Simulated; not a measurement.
C2H7BS, SMILES `CCBS`. Charge 0, multiplicity 1.

```json
{"atom": "C1", "x (Å)": "-0.3129", "y (Å)": "-1.2796", "z (Å)": "-0.7024"}
{"atom": "C2", "x (Å)": "-0.1010", "y (Å)": "-0.2772", "z (Å)": "0.4319"}
{"atom": "B3", "x (Å)": "-0.1198", "y (Å)": "1.2157", "z (Å)": "-0.0252"}
{"atom": "S4", "x (Å)": "0.9697", "y (Å)": "2.4896", "z (Å)": "0.5673"}
{"atom": "H5", "x (Å)": "0.5075", "y (Å)": "-1.2415", "z (Å)": "-1.4232"}
{"atom": "H6", "x (Å)": "-1.2355", "y (Å)": "-1.0678", "z (Å)": "-1.2477"}
{"atom": "H7", "x (Å)": "-0.3731", "y (Å)": "-2.3037", "z (Å)": "-0.3269"}
{"atom": "H8", "x (Å)": "-0.9353", "y (Å)": "-0.3696", "z (Å)": "1.1450"}
{"atom": "H9", "x (Å)": "0.8002", "y (Å)": "-0.5256", "z (Å)": "1.0021"}
{"atom": "H10", "x (Å)": "-0.9243", "y (Å)": "1.6117", "z (Å)": "-0.8197"}
{"atom": "H11", "x (Å)": "1.7246", "y (Å)": "1.7479", "z (Å)": "1.3988"}
```

(1) List the harmonic frequencies (cm⁻¹, unscaled) at PBE0-D4/def2-TZVP. (Best estimate.)

(2) Is this a minimum?

(3) Give the ideal-gas thermochemistry at 298.15 K and 1 bar (rigid rotor, harmonic oscillator; point group C1, symmetry number 1).

## Answers

(1) The program gave: 47, 204, 234, 324, 470, 658, 712, 834, 879, 920, 977, 1038, 1078, 1159, 1252, 1334, 1404, 1434, 1492, 1499, 2610, 2686, 3001, 3048, 3067, 3118, 3124.

(2) Yes, all 27 modes are real.

(3) Zero-point energy 230.9 kJ/mol; H(298) − E = 249.0 kJ/mol; entropy 320.9 J/(mol·K), of which translation 162.5, rotation 106.3, vibration 52.1; G(298) − E = 153.3 kJ/mol. Modes under 100 cm⁻¹ are hindered rotations or soft bends, so the harmonic entropy is rough.

Wall times of runs on this molecule (11 atoms): PBE0-D4/def2-TZVP relaxation, 34 s; PBE0-D4/def2-TZVP vibrational analysis, 4.3 min. They ran on 2 threads (processor not recorded). The program was a development build.
